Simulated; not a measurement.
One change: `CB(Cl)Br` becomes `NB(Cl)Br`.

PBE0-D4/def2-TZVP geometries, multiplicity 1. Each molecule was computed in one conformer, which needn't be the lowest.

Scalar relativity is left out up to krypton.

```tsv
property	`CB(Cl)Br`
LUMO energy (B3LYP/def2-TZVPP) / eV	-1.56
HOMO–LUMO gap (PBE0/def2-TZVPP) / eV	6.99
size of the dipole moment (B3LYP/def2-TZVPP) / D	1.41
HOMO–LUMO gap (ωB97M-V/def2-TZVPP) / eV	11.30
HOMO–LUMO gap (PBE/def2-TZVPP) / eV	4.75
LUMO energy (PBE0/def2-TZVPP) / eV	-1.39
```

(1) Give the same properties after the change, and the shifts. (Best estimate.)

Answers

(1) The calculation gave: 
| property | `NB(Cl)Br` | shift |
| --- | --- | --- |
| LUMO energy (B3LYP/def2-TZVPP) / eV | -0.19 | 1.37 |
| HOMO–LUMO gap (PBE0/def2-TZVPP) / eV | 8.29 | 1.30 |
| size of the dipole moment (B3LYP/def2-TZVPP) / D | 2.80 | 1.39 |
| HOMO–LUMO gap (ωB97M-V/def2-TZVPP) / eV | 12.57 | 1.27 |
| HOMO–LUMO gap (PBE/def2-TZVPP) / eV | 6.00 | 1.25 |
| LUMO energy (PBE0/def2-TZVPP) / eV | -0.01 | 1.38 |

With PBE0 the HOMO rises by 0.08 eV and the LUMO rises by 1.38 eV, so the gap widens by about 1.30 eV. PBE moves the HOMO by 0.10 eV and ωB97M-V by 0.08 eV. Dipoles are sizes alone; their direction can turn.

B3LYP here is the variant with VWN-RPA as its local correlation; programs differ in this.

Spin–orbit coupling is left out; it splits and shifts lone-pair levels of the heavy atoms by tenths of an eV.

Positive LUMOs are unbound, so they and the gaps depend on the basis.

Wall-clock times of runs on species here (6 to 7 atoms): PBE0-D4/def2-TZVPP single point (2 runs), 2.4 to 4.9 s each; B97M-V/def2-TZVPP single point (2 runs), 6 to 13 s each; wB97M-V/def2-TZVPP single point (2 runs), 6.5 to 16 s each; PBE0-D4/def2-TZVP relaxation (2 runs), 19 to 39 s each; PBE0-D4/def2-TZVP vibrational analysis (2 runs), 72 s to 3.1 min each. They ran on 2 threads (processor not recorded). The program was a development build.
